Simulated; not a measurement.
Two structures of C2H10Si2, singlet, reached by relaxing down either side of one saddle point (PBE0-D4/def2-TZVP). Energies are electronic, without zero-point energy. Program: an electronic-structure code. Basis: def2-TZVPP and def2-QZVPP. Cores are frozen in the correlated methods. Extrapolation: Hartree–Fock as exp(−7.88 √X), correlation as X^−2.97. First:

```
14
angstrom
Si -0.1384 0.5444 0.0080
C 1.5477 0.6321 0.8285
C 0.0323 0.2867 -1.8436
H 0.5450 -0.6537 -2.0604
H -0.8656 1.8257 0.2548
Si -1.4064 -1.1863 0.9515
H 1.4555 0.8043 1.9031
H 2.1010 -0.2989 0.6821
H 2.1397 1.4477 0.4049
H -0.9453 0.2581 -2.3299
H 0.6100 1.0985 -2.2934
H -1.5813 -0.9923 2.4184
H -2.7592 -1.2645 0.3316
H -0.7351 -2.5019 0.7443
```

Second:

Si1  (-1.576, 0.696, -0.809)
C2  (2.275, 0.113, 0.886)
C3  (-0.633, 0.524, -2.222)
H4  (1.758, 0.511, 0.013)
H5  (-2.453, 1.883, -0.650)
Si6  (-1.532, -0.887, 0.889)
H7  (1.836, 0.530, 1.792)
H8  (2.180, -0.973, 0.903)
H9  (3.330, 0.383, 0.839)
H10  (0.019, -0.330, -2.370)
H11  (-0.639, 1.250, -3.028)
H12  (-1.060, -0.281, 2.162)
H13  (-2.893, -1.443, 1.115)
H14  (-0.611, -1.978, 0.481)
(Å)

Q: Which bonds change from the first to the second?

A: C₂H₁₀Si₂ (C[SiH](C)[SiH3]) → CH₆Si₂ ([CH2][SiH][SiH3]) + CH₄; bonds formed: C2–H4; bonds broken: Si1–C2, C3–H4.

Q: Give the saddle point's structure and its height above each. (To be estimated.)

A: The calculation gives: 96.14 kcal/mol above the first and 49.15 kcal/mol above the second (CCSD(T) at an estimated basis limit (MP2 extrapolated from triple and quadruple zeta, plus CCSD(T) − MP2 in triple zeta)).
Si1  (-0.481, 0.591, -0.280)
C2  (1.543, 0.406, 0.551)
C3  (-0.080, 0.385, -1.974)
H4  (1.106, 0.356, -0.722)
H5  (-0.718, 1.951, 0.281)
Si6  (-1.452, -1.124, 0.991)
H7  (1.105, 0.823, 1.466)
H8  (1.879, -0.613, 0.746)
H9  (2.390, 1.049, 0.294)
H10  (-0.262, -0.564, -2.467)
H11  (-0.020, 1.246, -2.631)
H12  (-1.125, -1.008, 2.438)
H13  (-2.928, -1.063, 0.819)
H14  (-0.957, -2.433, 0.489)
(Å)

The T1 diagnostic stays at or below 0.013. The restricted Hartree–Fock reference is unstable towards an unrestricted one at one or more of these structures.

Labels in which every atom is bracketed show which atoms are joined, not bond orders.

For scale, one of the runs: CCSD(T)/def2-TZVPP, 286 basis functions, launched by `dft run in.yaml --threads 8 --pin off --events-out ev --progress --plain --max-ram 19148MiB`. Time: 80 s of wall clock on 8 CPU threads of an Arm Neoverse V2; the host was shared. Peak host memory: 8.2 GiB.
